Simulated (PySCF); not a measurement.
The PySCF input:
```python
from pyscf import gto, scf, dft

mol = gto.Mole()
mol.atom = '''
    C     1.968559   -1.176134    0.159054
    Se    0.979498    0.507549    0.433550
    Se   -0.959918    0.039424   -0.694255
    C    -2.037413   -0.747376    0.757753
    H     2.964965   -1.030416    0.564544
    H     2.022396   -1.386605   -0.905073
    H     1.466846   -1.984399    0.683848
    H    -3.034512   -0.912441    0.361485
    H    -2.073845   -0.050680    1.590130
    H    -1.598429   -1.691481    1.068196
'''
mol.basis = 'pcseg-1'
mol.charge = 0
mol.spin = 0
mol.verbose = 4
mol.build()

mf = dft.RKS(mol)
mf.xc = 'pbe'
mf = mf.density_fit(auxbasis='def2-universal-jkfit')
mf.kernel()
mf.analyze()
```

Question: Predict the total energy from DF-PBE/pcseg-1 (PySCF).

Answer: -9763.115423 Ry

Question: Predict the dipole moment from DF-PBE/pcseg-1.

Answer: 1.78 D

Question: What number of basis functions does DF-PBE/pcseg-1 give?

Answer: 112

Question: Give the nuclear repulsion energy at the level DF-PBE/pcseg-1.

Answer: 543.9337 Eh

Question: Estimate the HOMO energy that DF-PBE/pcseg-1 returns for this input.

Answer: -5.37 eV

Question: Predict the HOMO-LUMO gap from DF-PBE/pcseg-1.

Answer: 3.69 eV
